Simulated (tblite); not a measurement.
Compound: C5H8F2O.
Cartesian coordinates in Å at the GFN2-xTB level; atoms count from 1:
```xyz
16
C5H8F2O angstrom
C     -2.1615   -1.3541    0.1562
C     -1.2674   -0.5809   -0.4277
C     -0.0506   -0.0373    0.2647
C     -0.2992    1.4197    0.6996
F     -1.2768    1.4483    1.6593
O      1.0392   -0.1009   -0.6563
C      2.2890   -0.1676   -0.1244
F      2.7045    1.0480    0.3851
H     -2.0634   -1.6620    1.1843
H     -3.0381   -1.6970   -0.3650
H     -1.3664   -0.2655   -1.4558
H      0.1787   -0.6326    1.1615
H      0.5974    1.8657    1.1391
H     -0.6480    2.0210   -0.1451
H      2.3718   -0.8789    0.7147
H      2.9832   -0.4171   -0.9341
```

Computed with GFN2-xTB (tblite): harmonic, unscaled wavenumbers at the GFN2-xTB geometry, gas phase. Errors from tens to a few hundred cm⁻¹ against measured bands are possible. One conformer, not necessarily the lowest.

Harmonic wavenumbers (cm⁻¹): 38.6, 56.1, 75.0, 130.2, 193.8, 264.5, 282.8, 389.7, 422.6, 494.1, 575.6, 663.0, 866.3, 905.1, 935.1, 954.3, 1005.0, 1016.3, 1046.0, 1064.0, 1083.7, 1134.6, 1153.6, 1195.9, 1235.0, 1257.1, 1276.5, 1295.2, 1327.0, 1331.8, 1410.0, 1417.5, 1440.7, 1716.5, 2854.7, 2870.2, 2955.4, 2964.0, 2969.4, 3087.7, 3105.3, 3137.0.

A = 2955, B = 1313, C = 977.2 MHz; mass 122.054 u (most abundant isotopes); point group C1, symmetry number 1.

Zero-point energy?

½Σν̃ = 26798 cm⁻¹ = 320.58 kJ/mol.

Entropy at 298.15 K, 1 bar (ideal gas, RRHO, classical rotation)?

Translation 168.78, rotation 120.62, vibration 112.65: S = 402.1 J/(mol K).

And Cp and H(298.15 K) − H(0)?

Cp = 137.23 J/(mol K), of which vibrations give 103.98 (their classical limit is 42 R = 349.2); H(298.15 K) − H(0) = 26.39 kJ/mol without the zero-point energy, 16.48 from vibrations.

Which modes carry the vibrational entropy at 298.15 K?

38.6 cm⁻¹: 22.30; 56.1 cm⁻¹: 19.20; 75.0 cm⁻¹: 16.81; 130.2 cm⁻¹: 12.31; 193.8 cm⁻¹: 9.17; 264.5 cm⁻¹: 6.83 J/(mol K); the other 36 give 26.03 together.

How do the functions run with temperature in this model?

```
T (K)  S (J/(mol K))  Cp (J/(mol K))  H − H(0) (kJ/mol)  G − H(0) (kJ/mol)  ln q(vib)
  150          326.4            90.1               9.69             -39.28       3.43
  250          379.4           120.7              20.19             -74.66       5.82
  400          447.3           172.4              42.18            -136.76       9.14
  600          528.4           227.9              82.56            -234.51      13.40
  900          631.6           279.8             159.41            -409.04      19.44
```

q(vib) and H(0) count from the zero-point level.

Hindered rotation and anharmonicity are outside this model. Other conformers, if any are populated, would add a mixing term that is left out. The structure is chiral; the term R ln 2 for an equal mix with its mirror image is left out.

Cost: the GFN2-xTB harmonic vibrations run behind this (16 atoms in its input) took 0.71 s of wall time on one thread of Arm Neoverse N1, with a peak memory of 0.18 GiB. The host was shared with other jobs, which can slow a run.
